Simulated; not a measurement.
Problem. Ionisation of the bohrium ion Bh3+, [Rn] 5f14 6d4, to [Rn] 5f14 6d3 as the strength of local exchange is varied. Method: Dirac Kohn-Sham, Slater X-alpha exchange (alpha = 2/3 is LDA exchange), no correlation, spin-unpolarised, spherical densities, point nucleus; open shells are shared between the two j in proportion to 2j + 1; computed with a radial shooting solver on a logarithmic mesh with Libxc functionals.

| alpha | E(Bh3+) (hartree) | exchange (hartree) | IE (eV) | -e of the level emptied (eV) | <r> of it (bohr) |
|---|---|---|---|---|---|
| 0.667 | -41851.5133 | -609.4973 | 35.328 | 28.908 (6d5/2) | 1.964 |
| 0.722 | -41901.8030 | -660.5767 | 36.224 | 29.730 (6d5/2) | 1.942 |
| 0.954 | -42114.6221 | -877.4135 | 40.161 | 33.358 (6d5/2) | 1.855 |
| 1.004 | -42160.6339 | -924.4364 | 41.042 | 34.173 (6d5/2) | 1.837 |
| 1.015 | -42170.7635 | -934.7953 | 41.237 | 34.354 (6d5/2) | 1.834 |
| 1.023 | -42178.1320 | -942.3322 | 41.380 | 34.486 (6d5/2) | 1.831 |
| x | -41830.5016 | -588.1739 | 34.957 | 28.568 (6d5/2) | 1.974 |

Which alpha was used in the last row?

Solution. alpha = 0.644. NIST Atomic Spectra Database: 37.3 +/- 0.5 eV (semi-empirical). The Delta-SCF value meets it near alpha = 0.79. Spin polarisation and multiplet splitting are left out, so open shells lie too high by an amount that depends on their filling. Sharing an open shell by 2j + 1 raises it above the true ground level by a part of the spin-orbit splitting, which enters the differences from NIST.

Beside tabulated values, note that spin-unpolarised runs miss the spin-polarisation part of the exchange energy of open shells.

Time and hardware: 14 timed runs behind this took 0.31 to 0.48 s of wall time each (median 0.32 s), on one thread (processor not recorded).
